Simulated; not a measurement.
ZrMeCl3 (CH3Cl3Zr). The state is a singlet with charge 0. Geometry PBE-D4/def2-SVP; atoms count from 1.

Cartesian coordinates in Å:
```
Zr -0.477 -0.865 0.220
C 0.552 1.001 -0.255
H -0.117 1.873 -0.079
H 0.869 1.013 -1.322
H 1.458 1.122 0.381
Cl 1.074 -2.552 -0.274
Cl -2.363 -0.886 -1.172
Cl -0.995 -0.705 2.501
```

In the def2 sets Zr takes a core potential; there is no spin–orbit coupling.

**Question.** Estimate the Mulliken populations from the PBE0/def2-TZVP orbitals of the program.

**Answer.** 
```tsv
atom	charge (e)	d electrons
Zr1	1.29	1.97
C2	-0.70	–
H3	0.17	–
H4	0.17	–
H5	0.17	–
Cl6	-0.37	–
Cl7	-0.37	–
Cl8	-0.37	–
```
Mulliken values and Mayer orders depend strongly on the basis.

**Question.** And the Mayer bond orders between bonded heavy atoms (over 0.3)?

**Answer.** Zr1–C2 1.00 (2.18 Å); Zr1–Cl6 1.09 (2.34 Å); Zr1–Cl7 1.09 (2.34 Å); Zr1–Cl8 1.09 (2.34 Å).
